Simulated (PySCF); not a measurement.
**Steps of a relaxation of Ce(Cp)(COT)**

Ce(Cp)(COT) (singlet in the valence; each metal's 4f electrons, 1 of them, lie in its core potential, out of spins and levels). PySCF 2.14.0, RKS r2SCAN, Ce lcecp-1-SVP with ECP47, C def2-SVP, H def2-SVP; non-relativistic Hamiltonian with scalar-relativistic core potentials where named; density fitting; no spin-orbit coupling. Origin of the start: template. Columns: position (Å) and force (eV/Å). Energies are counted from the last step; some of the 10 steps are shown. Forces carry noise of the integration grid, about 0.01 to 0.03 eV/Å.

Run from Python with OMP_NUM_THREADS=8. Where DIIS fails, smearing, a level shift and second-order steps follow.
It took 3.6 min on 8 threads of Arm Neoverse V1, with other jobs on the host, from the converged density of the start.

```xyz
27
step 0  E = 0.299 eV
Ce    0.0000    0.0000    0.1473     0.00    0.00   -1.41
C     1.2100    0.0000    2.5246    -0.06    0.00    0.56
C     0.3739    1.1508    2.5246    -0.03   -0.06    0.56
C    -0.9789    0.7112    2.5246     0.06   -0.04    0.56
C    -0.9789   -0.7112    2.5246     0.06    0.04    0.56
C     0.3739   -1.1508    2.5246    -0.03    0.06    0.56
H     2.3000    0.0000    2.5746     0.04    0.00   -0.08
H     0.7107    2.1874    2.5746     0.01    0.04   -0.08
H    -1.8607    1.3519    2.5746    -0.04    0.03   -0.08
H    -1.8607   -1.3519    2.5746    -0.04   -0.03   -0.08
H     0.7107   -2.1874    2.5746     0.01   -0.04   -0.08
C     1.8500    0.0000   -1.7744     0.10    0.00   -0.29
C     1.3081   -1.3081   -1.7744     0.08   -0.08   -0.29
C     0.0000   -1.8500   -1.7744     0.00   -0.10   -0.29
C    -1.3081   -1.3081   -1.7744    -0.08   -0.08   -0.29
C    -1.8500    0.0000   -1.7744    -0.10    0.00   -0.29
C    -1.3081    1.3081   -1.7744    -0.08    0.08   -0.29
C     0.0000    1.8500   -1.7744     0.00    0.10   -0.29
C     1.3081    1.3081   -1.7744     0.08    0.08   -0.29
H     2.9400    0.0000   -1.8244     0.14    0.00    0.17
H     2.0789   -2.0789   -1.8244     0.10   -0.10    0.17
H     0.0000   -2.9400   -1.8244     0.00   -0.14    0.17
H    -2.0789   -2.0789   -1.8244    -0.10   -0.10    0.17
H    -2.9400    0.0000   -1.8244    -0.14    0.00    0.17
H    -2.0789    2.0789   -1.8244    -0.10    0.10    0.17
H     0.0000    2.9400   -1.8244     0.00    0.14    0.17
H     2.0789    2.0789   -1.8244     0.10    0.10    0.17
```

```xyz
27
step 3  E = 0.019 eV
Ce    0.0002    0.0000    0.0947     0.00    0.00   -0.35
C     1.2084    0.0000    2.6030     0.03    0.00    0.02
C     0.3733    1.1493    2.6026     0.01    0.03    0.02
C    -0.9777    0.7103    2.6022    -0.03    0.02    0.02
C    -0.9777   -0.7103    2.6022    -0.03   -0.02    0.02
C     0.3733   -1.1493    2.6026     0.01   -0.03    0.02
H     2.3005    0.0000    2.5937     0.02    0.00    0.08
H     0.7107    2.1880    2.5937     0.01    0.02    0.07
H    -1.8612    1.3523    2.5926    -0.02    0.01    0.07
H    -1.8612   -1.3523    2.5926    -0.02   -0.01    0.07
H     0.7107   -2.1880    2.5937     0.01   -0.02    0.07
C     1.8597    0.0000   -1.8608    -0.02    0.00    0.00
C     1.3151   -1.3151   -1.8610    -0.02    0.01    0.01
C     0.0001   -1.8597   -1.8606     0.00    0.02    0.00
C    -1.3151   -1.3152   -1.8604     0.02    0.02    0.00
C    -1.8596    0.0000   -1.8606     0.02    0.00    0.01
C    -1.3151    1.3152   -1.8604     0.02   -0.02    0.00
C     0.0001    1.8597   -1.8606     0.00   -0.02    0.00
C     1.3151    1.3151   -1.8610    -0.02   -0.01    0.01
H     2.9545    0.0000   -1.7924    -0.06    0.00   -0.02
H     2.0893   -2.0892   -1.7925    -0.04    0.04   -0.02
H     0.0000   -2.9546   -1.7918     0.00    0.06   -0.02
H    -2.0893   -2.0893   -1.7916     0.04    0.04   -0.02
H    -2.9544    0.0000   -1.7917     0.06    0.00   -0.02
H    -2.0893    2.0893   -1.7916     0.04   -0.04   -0.02
H     0.0000    2.9546   -1.7918     0.00   -0.06   -0.02
H     2.0893    2.0892   -1.7925    -0.04   -0.04   -0.02
```

```xyz
27
step 6  E = 0.001 eV
Ce    0.0005    0.0000    0.0752     0.00    0.00   -0.04
C     1.2089    0.0000    2.6297     0.00    0.00    0.00
C     0.3734    1.1499    2.6293     0.00    0.00    0.00
C    -0.9783    0.7107    2.6288     0.00    0.00    0.00
C    -0.9783   -0.7107    2.6288     0.00    0.00    0.00
C     0.3734   -1.1499    2.6293     0.00    0.00    0.00
H     2.3010    0.0000    2.6637     0.00    0.00    0.00
H     0.7108    2.1885    2.6633     0.00    0.00    0.00
H    -1.8619    1.3526    2.6617     0.00    0.00    0.00
H    -1.8619   -1.3526    2.6617     0.00    0.00    0.00
H     0.7108   -2.1885    2.6633     0.00    0.00    0.00
C     1.8555    0.0000   -1.8891     0.00    0.00    0.01
C     1.3122   -1.3121   -1.8890     0.00    0.00    0.01
C     0.0001   -1.8555   -1.8885     0.00    0.00    0.01
C    -1.3120   -1.3121   -1.8880     0.00    0.00    0.01
C    -1.8553    0.0000   -1.8880     0.00    0.00    0.01
C    -1.3120    1.3121   -1.8880     0.00    0.00    0.01
C     0.0001    1.8555   -1.8885     0.00    0.00    0.01
C     1.3122    1.3121   -1.8890     0.00    0.00    0.01
H     2.9481    0.0000   -1.8230     0.03    0.00   -0.01
H     2.0847   -2.0846   -1.8225     0.02   -0.02   -0.01
H     0.0001   -2.9480   -1.8217     0.00   -0.03   -0.01
H    -2.0845   -2.0846   -1.8210    -0.02   -0.02   -0.01
H    -2.9478    0.0000   -1.8209    -0.03    0.00   -0.01
H    -2.0845    2.0846   -1.8210    -0.02    0.02   -0.01
H     0.0001    2.9480   -1.8217     0.00    0.03   -0.01
H     2.0847    2.0846   -1.8225     0.02    0.02   -0.01
```

**Question.** Where does the relaxation end?

**Answer.** It converges at step 9 in Cs:
```xyz
27
step 9  E = 0
Ce    0.0006    0.0000    0.0756
C     1.2088    0.0000    2.6310
C     0.3733    1.1499    2.6306
C    -0.9784    0.7107    2.6300
C    -0.9784   -0.7107    2.6300
C     0.3733   -1.1499    2.6306
H     2.3009    0.0000    2.6658
H     0.7108    2.1885    2.6653
H    -1.8619    1.3526    2.6638
H    -1.8619   -1.3526    2.6638
H     0.7108   -2.1885    2.6653
C     1.8566    0.0000   -1.8870
C     1.3129   -1.3128   -1.8869
C     0.0001   -1.8565   -1.8863
C    -1.3127   -1.3128   -1.8858
C    -1.8563    0.0000   -1.8857
C    -1.3127    1.3128   -1.8858
C     0.0001    1.8565   -1.8863
C     1.3129    1.3128   -1.8869
H     2.9503    0.0000   -1.8273
H     2.0863   -2.0861   -1.8270
H     0.0002   -2.9501   -1.8260
H    -2.0860   -2.0861   -1.8252
H    -2.9499    0.0000   -1.8248
H    -2.0860    2.0861   -1.8252
H     0.0002    2.9501   -1.8260
H     2.0863    2.0861   -1.8270
```

**Question.** How did the contacts change?

**Answer.** 
| contact | start (Å) | end (Å) |
| --- | --- | --- |
| Ce1–C4 (Cp) | 2.668 | 2.826 |
| Ce1–C13 (COT) | 2.667 | 2.701 |
| Ce1–C16 (COT) | 2.667 | 2.701 |


No frequency check is given that shows the relaxed geometry to be a minimum. An lcecp potential fixes the number of 4f electrons, so in runs with it no electron can move into or out of that shell.
